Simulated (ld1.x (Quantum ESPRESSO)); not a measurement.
## Pseudopotential generation for thorium (Th): ultrasoft, BLYP, scalar-relativistic.

The input file (ld1.x (Quantum ESPRESSO) 7.5):

```
&input
   title='Th', zed=90., rel=1, dft='BLYP', iswitch=3,
   config='[Rn] 5f0 6d2 7s1 7p0',
   nld=4, rlderiv=4.20, eminld=-4.0, emaxld=5.0, deld=0.02
 /
 &inputp
   pseudotype=3, tm=.true., lloc=-1, rcloc=3.25,
   nlcc=.true., new_core_ps=.true., rcore=0.75,
   file_pseudopw='Th.UPF', file_wfcaegen='ae.wfc', file_wfcncgen='nc.wfc', file_beta='beta', file_chi='chi', file_wfcusgen='us.wfc'
 /
8
7S  1  0   1.00   0.00  2.40  2.90  0.0
7S  1  0   0.00   1.20  2.40  2.90  0.0
6P  2  1   6.00   0.00  2.70  2.95  0.0
7P  3  1   0.00   0.00  2.70  2.95  0.0
6D  3  2   2.00   0.00  3.30  3.85  0.0
6D  3  2   0.00   0.85  3.30  3.85  0.0
5F  4  3   0.00   0.00  1.25  1.65  0.0
5F  4  3   0.00   4.00  1.25  1.65  0.0
 &test
   configts(1)='5f0 6p6 6d2 7s1 7p0'
 /
```

Command:

```bash
ld1.x < Th.in > Th.out
```

Resulting log (shortened: banner, matrices, multipoles, cross overlaps and the repeated all-electron block are left out):

```
[... start of the log left out ...]
       Zero norm: self consistency problem; state:  4 (l=  0, j=0.0)
       Zero norm: self consistency problem; state:  4 (l=  0, j=0.0)
       Zero norm: self consistency problem; state:  4 (l=  0, j=0.0)
       Zero norm: self consistency problem; state:  3 (l=  2, j=0.0)
       Zero norm: self consistency problem; state:  4 (l=  0, j=0.0)
       Zero norm: self consistency problem; state:  4 (l=  0, j=0.0)
       Zero norm: self consistency problem; state:  4 (l=  0, j=0.0)
       Zero norm: self consistency problem; state:  4 (l=  0, j=0.0)
       Zero norm: self consistency problem; state:  2 (l=  1, j=0.0)
       Zero norm: self consistency problem; state:  3 (l=  2, j=0.0)
       Zero norm: self consistency problem; state:  4 (l=  0, j=0.0)
       Zero norm: self consistency problem; state:  2 (l=  1, j=0.0)
       Zero norm: self consistency problem; state:  3 (l=  2, j=0.0)
       Zero norm: self consistency problem; state:  4 (l=  0, j=0.0)
       Zero norm: self consistency problem; state:  4 (l=  0, j=0.0)
       Zero norm: self consistency problem; state:  4 (l=  0, j=0.0)
       Zero norm: self consistency problem; state:  4 (l=  0, j=0.0)
       Zero norm: self consistency problem; state:  3 (l=  2, j=0.0)
       Zero norm: self consistency problem; state:  4 (l=  0, j=0.0)
       Zero norm: self consistency problem; state:  4 (l=  0, j=0.0)
       Zero norm: self consistency problem; state:  2 (l=  1, j=0.0)
       Zero norm: self consistency problem; state:  4 (l=  0, j=0.0)
       Zero norm: self consistency problem; state:  2 (l=  1, j=0.0)
       Zero norm: self consistency problem; state:  3 (l=  2, j=0.0)
       Zero norm: self consistency problem; state:  4 (l=  0, j=0.0)
       Zero norm: self consistency problem; state:  2 (l=  1, j=0.0)
       Zero norm: self consistency problem; state:  3 (l=  2, j=0.0)
       Zero norm: self consistency problem; state:  4 (l=  0, j=0.0)
       Zero norm: self consistency problem; state:  2 (l=  1, j=0.0)

 %%%%%%%%%%%%%%%%%%%%%%%%%%%%%%%%%%%%%%%%%%%%%%%%%%%%%%%%%%%%%%%%%%%%%%%%%%%%%%
     Error in routine chargeps (1):
     negative rho
 %%%%%%%%%%%%%%%%%%%%%%%%%%%%%%%%%%%%%%%%%%%%%%%%%%%%%%%%%%%%%%%%%%%%%%%%%%%%%%

     stopping ...
```

The run stopped because the pseudo-density turned negative during the self-consistent test, most likely because a state had been found with a wrong node count and its wave set to zero before.

The run took about 0.89 s on one core of a shared server CPU.
